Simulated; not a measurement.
## Relative stability

The two ends of one reaction step of CH$_{7}$NSSi, singlet (PBE0-D4/def2-TZVP).

A:

```xyz
11
angstrom
Si -0.6475 0.2582 -0.5345
N 1.2664 0.6757 -0.3509
S -0.8187 -0.3178 -2.4222
H 1.7776 -0.1691 -0.5967
H -1.1201 1.6007 -0.0697
C -0.8326 -0.9191 0.9066
H 1.5884 1.0231 0.5495
H 1.4711 1.3613 -1.0740
H -0.5126 -0.4809 1.8570
H -0.2835 -1.8475 0.7303
H -1.8885 -1.1848 1.0046
```

B:

```
11
angstrom
Si -0.2805 0.5138 -0.2645
N 1.2310 1.1208 0.2700
S -0.3616 -0.1637 -2.3092
H 0.4889 -1.1886 -2.1287
H -1.2600 1.6288 -0.2997
C -0.7766 -0.8519 0.8985
H 1.9111 0.4878 0.6601
H 1.6846 1.8642 -0.2369
H -0.8201 -0.4857 1.9271
H -0.0608 -1.6778 0.8588
H -1.7560 -1.2478 0.6246
```

Computed with an electronic-structure code (basis: def2-TZVPP); correlated methods freeze the cores. B3LYP uses VWN-RPA correlation.

Question: Which structure is lower at CCSD(T), and by how much? (An estimate is asked for; the value comes from the calculation.)

Answer: By the calculation: B, by 0.527 eV (electronic energy, against the other). By their contacts, A is CH₇NSSi ([CH3][SiH]([NH3])[S]) and B is CH₇NSSi ([CH3][SiH]([NH2])[SH]).

All methods give the same order:

| method | E(B) − E(A) (eV) |
| --- | --- |
| SPW92 | -0.456 |
| PBE-D4 | -0.462 |
| BLYP-D4 | -0.519 |
| r2SCAN-D4 | -0.487 |
| B97M-V | -0.444 |
| PBE0-D4 | -0.490 |
| B3LYP-D4 | -0.543 |
| r2SCAN0-D4 | -0.502 |
| BHLYP-D4 | -0.573 |
| CAM-B3LYP-D4 | -0.590 |
| wB97X-V | -0.570 |
| wB97M-V | -0.534 |
| B2PLYP | -0.527 |
| PBE-QIDH | -0.498 |
| RPA on PBE | -0.569 |
| HF | -0.603 |
| MP2 | -0.486 |
| CCSD | -0.557 |
| CCSD(T) | -0.527 |

The T1 diagnostic stays at or below 0.012.

Labels in which every atom is bracketed show which atoms are joined, not bond orders.

For scale, one of the runs: CCSD(T)/def2-TZVPP, 244 basis functions, launched by `dft run in.yaml --threads 4 --pin off --events-out ev --progress --plain --max-ram 9574MiB`. Hardware: 4 CPU threads of an Intel Xeon 6975P-C, shared host. Wall time 24 s; peak host memory 5 GiB.
